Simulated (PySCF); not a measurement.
Spectrum to structure. Method: TDDFT B3LYP/def2-SVPD, vertical, gas phase, core orbitals frozen in the response (PySCF 2.14.0, density-fitted response routines). Geometries: PBE0-D3(BJ)/def2-SVP, one conformer each. Relativistic effects are left out although some hold elements past zinc.

| state | E (eV) | f | main configurations (H = HOMO, L = LUMO) |
| --- | --- | --- | --- |
| S1 | 6.62 | 0.074 | H→L (45%), H→L+1 (44%) |
| S2 | 6.82 | 0.039 | H-1→L (78%), H→L+1 (16%) |
| S3 | 6.93 | 0.039 | H→L+2 (61%), H→L+1 (20%), H-1→L (9%) |
| S4 | 7.17 | 0.226 | H→L (27%), H→L+2 (22%), H-1→L+1 (12%) |
| S5 | 7.28 | 0.017 | H→L+3 (43%), H-1→L+1 (31%), H→L+5 (12%) |
| S6 | 7.32 | 0.055 | H→L+3 (38%), H-1→L+1 (25%), H→L+5 (13%) |
| S7 | 7.40 | 0.059 | H→L+5 (31%), H→L+4 (29%), H-1→L+1 (20%) |
| S8 | 7.44 | 0.048 | H→L+4 (27%), H→L+5 (24%), H→L+6 (19%) |
| S9 | 7.47 | 0.043 | H-2→L (83%) |
| S10 | 7.52 | 0.149 | H-1→L+2 (70%), H→L+6 (11%) |

Triplets computed (Tamm–Dancoff): 4.41, 6.55, 6.65, 6.87 eV.

Orbital energies (eV): HOMO-3 -9.17, HOMO-2 -8.65, HOMO-1 -8.02, HOMO -7.36, LUMO -0.28, LUMO+1 0.10, LUMO+2 0.30.

Question: Which candidate is it? All have the formula C4H12GeSi.
A. `C=[C](C)[Ge@H]([CH3])[SiH3]`
B. `C=CC[C@@H]([SiH3])[GeH3]`
C. `[SiH3][CH2][GeH2][CH]1CC1`

Answer: B. Its S1 lies at 6.62 eV; the nearest of the others has S1 at 7.08 eV. S1 is HOMO→LUMO (45%), HOMO→LUMO+1 (44%). Löwdin shares by element: HOMO carbon 84% (atoms not listed hold the other 16%); LUMO carbon 50% or more, silicon 8%, germanium 6% (atoms not listed hold the other 36%). At the same level the other candidates give, for their lowest levels:
- `[SiH3][CH2][GeH2][CH]1CC1`: 7.08 eV (f 0.009); 7.24 eV (f 0.017); 7.37 eV (f 0.007); 7.51 eV (f 0.125); 7.75 eV (f 0.004); T1 6.90 eV; HOMO -7.79, LUMO 0.11 eV
- `C=[C](C)[Ge@H]([CH3])[SiH3]`: 6.11 eV (f 0.164); 6.30 eV (f 0.008); 6.49 eV (f 0.060); 6.62 eV (f 0.032); 6.65 eV (f 0.104); T1 4.23 eV; HOMO -7.01, LUMO -0.38 eV

Conformer computed: `[CH2:1]=[CH:2][CH2:3][C@@H:4]([SiH3:5])[GeH3:6]`: C1–C2–C3–C4 -115°, C2–C3–C4–Si5 175°.

Without π bonds the low states are Rydberg-like; a valence basis with one diffuse set may place them up to an eV too high.

Run times: 3 timed runs behind this (TDDFT B3LYP/def2-SVPD; inputs of 18 atoms) needed 5.4 to 6.8 min of wall time each, on one thread of Arm Neoverse N1 or Arm Neoverse V2. The hosts were shared with other jobs.
